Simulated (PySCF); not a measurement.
Isomers of C5H7NO3S.

All values: PBE0/pcSseg-1 (PySCF) at GFN2-xTB geometries, gas phase, one conformer each.

(1) Rank by dipole moment, lowest first.
A. `[CH2:1]=[N:2][C:3]1=[CH:4][CH2:5][S:6](=[O:7])(=[O:8])[CH2:9][O:10]1` with C1–N2–C3–C4 -167°, C3–C4–C5–S6 -8°, C4–C5–S6–O7 151°, C5–S6–C9–O10 -61°, S6–C9–O10–C3 54°
B. `[CH2:1]=[N:2][C:3]1=[CH:4][CH2:5][O:6][S:7](=[O:8])(=[O:9])[CH2:10]1` with C1–N2–C3–C4 50°, C3–C4–C5–O6 -11°, C4–C5–O6–S7 51°, C5–O6–S7–O8 176°, O6–S7–C10–C3 53°
C. `[CH2:1]=[N:2][C:3]1=[CH:4][O:5][CH2:6][S:7](=[O:8])(=[O:9])[CH2:10]1` with C1–N2–C3–C4 -41°, C3–C4–O5–C6 7°, C4–O5–C6–S7 -41°, O5–C6–S7–O8 175°, C6–S7–C10–C3 -47°

## Answers

(1) A (3.75 D), C (4.23 D), B (5.39 D).

All values together:

```tsv
SMILES	μ (D)	HOMO (eV)	LUMO (eV)	lowest IAO charge (e)	highest IAO charge (e)	lowest Hirshfeld charge (e)	highest Hirshfeld charge (e)
C=NC1=CCOS(=O)(=O)C1	5.39	-7.27	-1.53	-0.875 (O)	+2.170 (S)	-0.304 (O)	+0.553 (S)
C=NC1=CCS(=O)(=O)CO1	3.75	-7.20	-1.61	-0.897 (O)	+1.974 (S)	-0.326 (O)	+0.505 (S)
C=NC1=COCS(=O)(=O)C1	4.23	-6.79	-1.40	-0.894 (O)	+1.979 (S)	-0.324 (O)	+0.506 (S)
C=NC1=CCS(=O)(=O)OC1	5.37	-7.34	-1.61	-0.875 (O)	+2.165 (S)	-0.302 (O)	+0.553 (S)
```

Conformers: `[CH2:1]=[N:2][C:3]1=[CH:4][CH2:5][O:6][S:7](=[O:8])(=[O:9])[CH2:10]1` with C1–N2–C3–C4 50°, C3–C4–C5–O6 -11°, C4–C5–O6–S7 51°, C5–O6–S7–O8 176°, O6–S7–C10–C3 53°; `[CH2:1]=[N:2][C:3]1=[CH:4][CH2:5][S:6](=[O:7])(=[O:8])[CH2:9][O:10]1` with C1–N2–C3–C4 -167°, C3–C4–C5–S6 -8°, C4–C5–S6–O7 151°, C5–S6–C9–O10 -61°, S6–C9–O10–C3 54°; `[CH2:1]=[N:2][C:3]1=[CH:4][O:5][CH2:6][S:7](=[O:8])(=[O:9])[CH2:10]1` with C1–N2–C3–C4 -41°, C3–C4–O5–C6 7°, C4–O5–C6–S7 -41°, O5–C6–S7–O8 175°, C6–S7–C10–C3 -47°; `[CH2:1]=[N:2][C:3]1=[CH:4][CH2:5][S:6](=[O:7])(=[O:8])[O:9][CH2:10]1` with C1–N2–C3–C4 -51°, C3–C4–C5–S6 -19°, C4–C5–S6–O7 -65°, C5–S6–O9–C10 -70°, S6–O9–C10–C3 56°.

Time and hardware: 4 timed runs behind this (PBE0/pcSseg-1 NMR shielding; inputs of 17 atoms) took 39 to 53 s of wall time each, on one thread of Intel Xeon Platinum 8375C. The hosts were shared with other jobs, which can slow a run.
